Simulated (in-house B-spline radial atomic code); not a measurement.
## CAM-B3LYP excitations of Ac+

Method: CAM-B3LYP. Computed with a B-spline radial code for spherical atoms: linear response of the closed shell [Rn] 7s2 with the functional's adiabatic kernel; scalar-relativistic (spin-free one-electron X2C), finite nucleus, no spin-orbit coupling, no double excitations, S, P, D and F terms only; shells from n = 5 respond.

Spin-orbit coupling is strong here, so these LS terms don't match observed levels.

Command:
```bash
python run_td.py task.json out
```
Settings (radii: box in bohr, nucleus in fm):
```
Z                        89
electrons                88
configuration            [Rn] 7s2
hamiltonian              x2c
method                   camb3lyp
box_radius               41.61
rms_radius               5.66974
intervals                73
```

Run time, properties included: 5.3 s on 1 thread of Arm Neoverse N1 (shared host).

The lowest states, in the order of their Tamm-Dancoff energies; the method's threshold (minus the highest occupied level) is 10.696 eV. Labels give the largest channel, * marks a mixed state, and oscillator strengths are full-response dipole values. Measured ¹D terms are left out, since they can mix with doubly excited terms. Semilocal kernels can invert the small singlet-triplet splittings of Rydberg terms. Energies in eV:

```csv
state,full response,Tamm-Dancoff,oscillator strength,measured (J-weighted term)
7s → 6d 3D,0.545,0.660,-,0.765
7s → 6d 1D,1.319,1.410,-,-
7s → 5f 3F,3.141,3.153,-,-
7s → 7p 3P,3.112,3.166,-,3.027
7s → 5f 1F,3.345,3.347,-,3.705
7s → 7p 1P,4.290,4.438,2.3,-
7s → 8s 3S,6.282,6.285,-,-
7s → 8s 1S,6.477,6.493,-,-
7s → 7d 1D,?,?,-,-
7s → 7d 3D,7.050,7.052,-,-
7s → 8p 3P,7.424,7.428,-,-
7s → 8p 1P,?,?,?,-
7s → 6f 1F,7.908,7.908,-,-
7s → 6f 3F,7.999,8.000,-,-
7s → 9s 3S,8.320,8.320,-,-
7s → 9s 1S,8.383,8.388,-,-
```

(1) Where does 7s → 8p 1P lie?

(2) Where does 7s → 7d 1D lie?

(3) How large is the singlet-triplet splitting of 7s → 6d (D terms) in Tamm-Dancoff?

(4) What polarisabilities and dispersion coefficient does the method give?

Answers

(1) At 7.504 eV in full response, 7.529 eV in Tamm-Dancoff, oscillator strength 0.0509.

(2) At 6.959 eV in full response, 6.961 eV in Tamm-Dancoff.

(3) 0.749 eV, from the unrounded values.

(4) Dipole 103 bohr³, quadrupole 2753 bohr⁵, C6 1484 hartree·bohr⁶ for two such species.
